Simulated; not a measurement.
Program: an electronic-structure code.

Input:

```yaml
crystal:
  lattice:
    - [7.67918, 0.0, 0.0]
    - [0.0, 7.67918, 0.0]
    - [0.0, 0.0, 18.79802]
  atoms:
    - { symbol: H, position: [0.409392, 0.0, 0.0531971] }
    - { symbol: H, position: [0.090608, 0.0, 0.0531971] }
    - { symbol: H, position: [0.909392, 0.0, 0.0531971] }
    - { symbol: H, position: [0.590608, 0.0, 0.0531971] }
    - { symbol: H, position: [0.409392, 0.5, 0.0531971] }
    - { symbol: H, position: [0.090608, 0.5, 0.0531971] }
    - { symbol: H, position: [0.909392, 0.5, 0.0531971] }
    - { symbol: H, position: [0.590608, 0.5, 0.0531971] }
    - { symbol: Si, position: [0.25, 0.0, 0.0992392] }
    - { symbol: Si, position: [0.75, 0.0, 0.0992392] }
    - { symbol: Si, position: [0.25, 0.5, 0.0992392] }
    - { symbol: Si, position: [0.75, 0.5, 0.0992392] }
    - { symbol: Si, position: [0.27676377, 0.25451919, 0.16152401] }
    - { symbol: Si, position: [0.77236757, 0.2470702, 0.16142398] }
    - { symbol: Si, position: [0.2405964, 0.75347489, 0.16388182] }
    - { symbol: Si, position: [0.73853324, 0.75694942, 0.16748472] }
    - { symbol: Si, position: [0.00131251, 0.27266613, 0.23858979] }
    - { symbol: Si, position: [0.52907625, 0.26519635, 0.23177236] }
    - { symbol: Si, position: [0.004037, 0.78084473, 0.23695857] }
    - { symbol: Si, position: [0.4954363, 0.761823, 0.23884666] }
    - { symbol: Si, position: [-0.06018467, 0.00775139, 0.30004175] }
    - { symbol: Si, position: [0.4738698, 0.02223642, 0.296357] }
    - { symbol: Si, position: [-0.01447405, 0.53558054, 0.30694885] }
    - { symbol: Si, position: [0.50407251, 0.50069334, 0.30904725] }
    - { symbol: Si, position: [0.20260277, 0.11749188, 0.3232022] }
    - { symbol: Si, position: [0.70391986, 0.1133527, 0.37092731] }
    - { symbol: Si, position: [0.24417576, 0.41389407, 0.35676303] }
    - { symbol: Si, position: [0.75324082, 0.42739769, 0.38252994] }
    - { symbol: F, position: [0.6676841, 0.00181424, 0.44183176] }
    - { symbol: F, position: [0.27489341, 0.38885, 0.4401422] }
    - { symbol: F, position: [0.69928055, 0.57804105, 0.44842755] }
    - { symbol: F, position: [0.92230035, 0.35412211, 0.4415659] }
basis:
  ecutwfc: 420.0
kpoints:
  mp_grid: { grid: [1, 1, 1] }
hamiltonian:
  xc: pbe
  dispersion: d3bj
  pseudopotentials: { kind: paw, paw: { folder: soft_1 } }
scf:
  occupations: { method: fermi_dirac, width: 0.05 }
  lower_state_search: "off"
  max_iter: 89
md:
  timestep: 0.5
  n_steps: 25
  ensemble: nve
  temperature: 1000.0
  initial_velocities: maxwell_boltzmann
  seed: 849506
  constraints: [{ sites: [0, 1, 2, 3, 4, 5, 6, 7, 8, 9, 10, 11] }]
  friction: 0.01
```

Launched with:

```bash
$ dft run input.yaml --threads 1 --pin off --max-ram 3072MiB --backend cpu --events-out ev --progress --plain --runs-dir out
```

Question: What does the program answer?

Answer: The input was rejected before any iteration.

```
Error: invalid value for `md.friction`: only applies to ensemble: nvt_langevin or npt_langevin — drop it or switch ensemble
```

The PBE-D3(BJ) dynamics run behind this (32 atoms in its input) lasted 0.03 s of wall time on one thread of Arm Neoverse V1. The host was shared, and the program was a development build.
